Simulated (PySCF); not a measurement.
## What settings do to a single point of [Sm(H2CO)2]2+

The sound run of [Sm(H2CO)2]2+ (singlet in the valence; each metal's 4f electrons, 6 of them, lie in its core potential, out of spins and levels) uses PySCF 2.14.0, RKS TPSS, Sm lcecp-0-SVP with ECP52, O def2-SVP, C def2-SVP, H def2-SVP; non-relativistic Hamiltonian with scalar-relativistic core potentials where named; density fitting; no spin-orbit coupling, grid (50, 194), threshold 1e-8 Eh and 55 cycles, at the relaxed geometry:

```xyz
9

Sm    0.0000    0.0000    0.0000
O     0.0000    0.0000    2.4343
C     0.0000    0.0000    3.6720
H     0.9552    0.0000    4.2375
H    -0.9552    0.0000    4.2375
O     0.0000    0.0000   -2.4343
C     0.0000    0.0000   -3.6720
H     0.9552    0.0000   -4.2375
H    -0.9552    0.0000   -4.2375
```

There Sm1 has a Mulliken charge of 1.53 e and the dipole about the centre of mass is 0.00 D. Each run below changes one thing and starts from free metal ions and neutral atoms unless it says otherwise; with 55 cycles, smearing, a level shift and second-order steps follow where DIIS fails, and their cycles count. Energy shifts count from the sound run. On f atoms grids over 110 angular points are at least (60, 302).

| change | outcome | cycles | energy shift (eV) | largest force component (eV/Å) | charge on Sm1 (e) | dipole about the centre of mass (D) |
| --- | --- | --- | --- | --- | --- | --- |
| charge changed by +4, spin kept, limit 100 cycles | converged | 11 | – | 12.33 | 1.91 | 0.00 |

Q: One further run converged with energy shift (eV) 1.07, largest force component (eV/Å) 6.16, charge on Sm1 (e) 1.47, dipole about the centre of mass (D) 0.00. Which change was it?
A. all coordinates × 0.94
B. grid (99, 590)
C. start from a density of up to 30 smeared cycles (not counted)

A: A.

Q: And the other changes listed?

A: 
```csv
change,outcome,cycles,energy shift (eV),largest force component (eV/Å),charge on Sm1 (e),dipole about the centre of mass (D)
"grid (99, 590)",converged,8,-0.0025,0.00,1.53,0.00
start from a density of up to 30 smeared cycles (not counted),converged,7,0.0000,0.00,1.53,0.00
```

Unsound on purpose, so not properties of the compound: charge changed by +4, spin kept, limit 100 cycles.

Forces carry noise of the integration grid, about 0.01 to 0.03 eV/Å.

No frequency check is given that shows the relaxed geometry to be a minimum. An lcecp potential fixes the number of 4f electrons, so in runs with it no electron can move into or out of that shell.

Cost: 6 timed runs behind this (inputs of 9 atoms) took 7.8 to 34 s of wall time each (median 17 s), on 2 threads of Arm Neoverse V1. The hosts were shared with other jobs.
